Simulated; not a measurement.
The numbers below are computed, except where a source is named.
Correlation energies from several functionals, in hartree. Species: Sb [Kr] 4d10 5s2 5p3; Rn3+ [Hg] 6p3; Tc [Kr] 4d5 5s2; Ar14+ [He] 2s2. Code: a radial shooting solver on a logarithmic mesh with Libxc functionals. Model: non-relativistic Kohn-Sham, exchange-only B88, spin-polarised, spherical densities, point nucleus. Every spin shell is full or empty, so the densities are truly spherical. Functionals are evaluated on that one density, not self-consistently.

| functional | Sb | Rn3+ | Tc | Ar14+ |
|---|---|---|---|---|
| PW92 | -4.8313 | -8.8237 | -3.9336 | -0.40186 |
| Wigner | -2.6476 | -4.4456 | -2.1771 | -0.21735 |
| PBE | -2.6997 | -5.1942 | -2.1425 | -0.10882 |
| PBEsol | -3.0559 | -5.8109 | -2.4407 | -0.13655 |
| AM05 | -4.5032 | -8.3289 | -3.6508 | -0.35277 |
| OP (B88) | -2.4732 | -4.4628 | -2.0001 | -0.15778 |
| TPSS | -2.7000 | -5.1897 | -2.1441 | -0.11099 |
| revTPSS | -2.7335 | -5.2307 | -2.1748 | -0.11463 |
| SCAN | -2.6985 | -5.2219 | -2.1577 | -0.11491 |
| r2SCAN | -2.7152 | -5.2407 | -2.1748 | -0.11535 |

Run times: 4 timed runs behind this took 0.11 to 0.47 s of wall time each, on one thread (processor not recorded).
